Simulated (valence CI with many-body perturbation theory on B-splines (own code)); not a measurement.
**E1 transitions of Th⁵⁹⁺**

Method: valence CI with perturbative core correlation (CI+MBPT): three valence electrons over a frozen Dirac-Fock core [Ar] 3d10, radial functions for each j: 11 s, 11 p, 9 d, 7 f, 5 g, 2 h, 1 i, with the one-electron correlation potential Σ1 (screened to all orders), the two-electron term Σ2, the three-electron term Σ3, Breit, model QED; selected single and double excitations, second order for the rest (own B-spline code, finite nucleus).

The last digits are not significant, and no measured levels were compared; by estimate large intervals hold to a few tenths of a per cent, small ones and those within an open d or f shell to about a per cent.

Lines 51 to 100 of 281 in falling wavelength, among levels below 9250.3 × 10³ cm⁻¹, chosen from the strongest by gf and those to the six lowest levels. Wavelengths and rates use the calculated energies. Electric multipoles are in the length gauge, E1 and E2 with the static RPA response of the core. Weak lines are less certain than strong ones. Lines between different terms over intervals too small for the method are left out, as are lines whose strength nearly cancels. The highest levels of a list are the least certain.

Levels are named by their leading jj configuration (3d3/2^4 stands for four electrons in 3d with j = 3/2), which in mixed levels can hold well under half, so a name can repeat and another be missing. Letters in brackets count levels of one name in rising energy.

```csv
λ vac (nm),Upper,Lower,A (s⁻¹),S (a.u.) with core polarisation,S without
8.007,(4p1/2 4p3/2 4d5/2) J=7/2 [a],(4s 4p3/2 4d5/2) J=9/2,7.45e+10,1.51e-01,1.59e-01
7.983,(4p1/2 4p3/2 4d5/2) J=7/2 [b],(4s 4p3/2 4d5/2) J=7/2 [a],2.59e+10,5.21e-02,5.49e-02
7.970,(4p1/2 4p3/2^2) J=3/2,(4s 4p3/2^2) J=5/2,7.75e+10,7.75e-02,8.18e-02
7.970,(4p1/2 4p3/2 4d5/2) J=5/2 [b],(4s 4p3/2 4d5/2) J=7/2 [a],4.28e+10,6.42e-02,6.77e-02
7.949,(4p1/2^2 4p3/2) J=3/2,(4s 4p1/2 4p3/2) J=5/2,1.07e+11,1.06e-01,1.12e-01
7.886,(4p1/2 4p3/2^2) J=5/2,(4s 4p3/2^2) J=5/2,4.86e+10,7.05e-02,7.44e-02
7.787,(4p1/2 4p3/2 4d5/2) J=9/2,(4s 4p3/2 4d5/2) J=9/2,4.75e+10,1.11e-01,1.17e-01
7.756,(4p1/2 4p3/2 4d3/2) J=5/2 [b],(4s 4p3/2 4d3/2) J=7/2,8.21e+10,1.13e-01,1.20e-01
7.604,(4p1/2^2 4d3/2) J=3/2,(4s 4p1/2 4d3/2) J=3/2 [a],3.01e+10,2.61e-02,2.75e-02
7.601,(4p1/2 4p3/2 4d3/2) J=3/2 [b],(4s 4p3/2 4d3/2) J=5/2 [a],5.21e+10,4.52e-02,4.77e-02
7.399,(4p1/2^2 4p3/2) J=3/2,(4s 4p1/2 4p3/2) J=3/2 [a],2.75e+10,2.20e-02,2.32e-02
6.791,(4s 4p1/2 4d3/2) J=3/2 [a],(4s 4p1/2 4p3/2) J=3/2 [b],3.11e+10,1.92e-02,2.02e-02
6.411,(4s 4p1/2 4d3/2) J=5/2,(4s 4p1/2 4p3/2) J=3/2 [b],6.33e+09,4.94e-03,5.21e-03
6.357,(4p1/2 4p3/2 4d3/2) J=5/2 [a],(4p1/2 4p3/2^2) J=5/2,4.50e+10,3.43e-02,3.60e-02
6.260,(4s 4p1/2 4d3/2) J=3/2 [a],(4s 4p1/2 4p3/2) J=5/2,1.03e+10,5.01e-03,5.26e-03
6.043,(4p1/2^2 4d3/2) J=3/2,(4p1/2^2 4p3/2) J=3/2,6.43e+10,2.80e-02,2.94e-02
5.936,(4s 4p1/2 4d3/2) J=5/2,(4s 4p1/2 4p3/2) J=5/2,4.29e+10,2.66e-02,2.79e-02
5.914,(4s 4p1/2 4d3/2) J=3/2 [a],(4s 4p1/2 4p3/2) J=3/2 [a],1.14e+10,4.66e-03,4.88e-03
5.888,(4s 4p1/2 4d3/2) J=1/2,(4s 4p1/2 4p3/2) J=3/2 [b],4.29e+09,8.65e-04,9.00e-04
5.808,(4s 4p1/2 4d3/2) J=3/2 [b],(4s 4p1/2 4p3/2) J=3/2 [b],1.16e+10,4.50e-03,4.72e-03
5.623,(4s 4p1/2 4d3/2) J=5/2,(4s 4p1/2 4p3/2) J=3/2 [a],1.68e+09,8.85e-04,9.24e-04
5.621,(4s^2 4d3/2) J=3/2,(4s^2 4p3/2) J=3/2,2.11e+10,7.38e-03,7.71e-03
5.415,(4s 4p1/2 4d3/2) J=3/2 [b],(4s 4p1/2 4p3/2) J=5/2,1.34e+09,4.21e-04,4.35e-04
5.217,(4s 4p1/2 4d3/2) J=1/2,(4s 4p1/2 4p3/2) J=3/2 [a],1.32e+10,1.85e-03,1.94e-03
5.154,(4s 4p1/2 4d3/2) J=3/2 [b],(4s 4p1/2 4p3/2) J=3/2 [a],2.97e+10,8.02e-03,8.39e-03
5.152,(4s 4p1/2 4f7/2) J=5/2,(4s 4p1/2 4d5/2) J=3/2,3.68e+11,1.49e-01,1.55e-01
5.143,(4s 4p1/2 4f7/2) J=7/2 [b],(4s 4p1/2 4d5/2) J=5/2 [b],2.89e+11,1.55e-01,1.62e-01
5.105,(4s 4p1/2 4f7/2) J=5/2,(4s 4p1/2 4d5/2) J=5/2 [b],6.50e+10,2.56e-02,2.68e-02
5.080,(4s^2 4f7/2) J=7/2,(4s^2 4d5/2) J=5/2,3.69e+11,1.91e-01,1.99e-01
5.062,(4p1/2^2 4f7/2) J=7/2,(4p1/2^2 4d5/2) J=5/2,2.87e+11,1.47e-01,1.53e-01
5.058,(4s 4p1/2 4f7/2) J=7/2 [a],(4s 4p1/2 4d5/2) J=5/2 [a],3.40e+11,1.74e-01,1.81e-01
5.045,(4s 4p1/2 4f7/2) J=9/2,(4s 4p1/2 4d5/2) J=7/2,2.81e+11,1.78e-01,1.86e-01
4.980,(4s 4p1/2 4f7/2) J=7/2 [b],(4s 4p1/2 4d5/2) J=7/2,5.22e+10,2.55e-02,2.66e-02
4.937,(4s 4p1/2 4d5/2) J=5/2 [a],(4s 4p1/2 4p3/2) J=3/2 [b],8.51e+09,3.03e-03,3.17e-03
4.872,(4s 4p3/2 4d5/2) J=3/2 [a],(4s 4p3/2^2) J=3/2,2.33e+11,5.32e-02,5.57e-02
4.792,(4s 4p3/2 4d5/2) J=3/2 [a],(4s 4p3/2^2) J=1/2,7.33e+10,1.59e-02,1.67e-02
4.676,(4p1/2 4p3/2 4d5/2) J=3/2 [a],(4p1/2 4p3/2^2) J=3/2,3.43e+11,6.93e-02,7.25e-02
4.676,(4p1/2 4p3/2 4d5/2) J=5/2 [a],(4p1/2 4p3/2^2) J=5/2,3.20e+11,9.70e-02,1.02e-01
4.650,(4s 4p1/2 4d5/2) J=5/2 [a],(4s 4p1/2 4p3/2) J=5/2,2.45e+10,7.29e-03,7.64e-03
4.638,(4s 4p1/2 4d5/2) J=3/2,(4s 4p1/2 4p3/2) J=1/2,5.16e+11,1.02e-01,1.06e-01
4.634,(4s 4p1/2 4d5/2) J=5/2 [b],(4s 4p1/2 4p3/2) J=3/2 [b],4.83e+11,1.42e-01,1.49e-01
4.596,(4s 4p1/2 4d5/2) J=3/2,(4s 4p1/2 4p3/2) J=3/2 [b],1.60e+11,3.07e-02,3.22e-02
4.566,(4p1/2^2 4d5/2) J=5/2,(4p1/2^2 4p3/2) J=3/2,5.47e+11,1.54e-01,1.61e-01
4.552,(4p1/2 4p3/2 4d5/2) J=3/2 [b],(4p1/2 4p3/2^2) J=1/2,5.88e+11,1.09e-01,1.15e-01
4.550,(4s 4p3/2 4d5/2) J=5/2 [a],(4s 4p3/2^2) J=5/2,5.45e+11,1.52e-01,1.59e-01
4.545,(4p1/2 4p3/2 4d5/2) J=1/2,(4p1/2 4p3/2^2) J=1/2,8.18e+11,7.58e-02,7.94e-02
4.527,(4s 4p3/2 4d5/2) J=1/2,(4s 4p3/2^2) J=1/2,8.87e+11,8.12e-02,8.51e-02
4.512,(4s 4p3/2 4d5/2) J=3/2 [b],(4s 4p3/2^2) J=3/2,1.16e+11,2.10e-02,2.20e-02
4.506,(4s 4p1/2 4d5/2) J=7/2,(4s 4p1/2 4p3/2) J=5/2,5.81e+11,2.10e-01,2.20e-01
4.489,(4s^2 4d5/2) J=5/2,(4s^2 4p3/2) J=3/2,7.59e+11,2.03e-01,2.13e-01
```

Time and hardware: the run behind this took 2.5 min of wall time on one thread of Intel Xeon Platinum 8259CL (Skylake/Cascade Lake). The host was shared with other jobs.
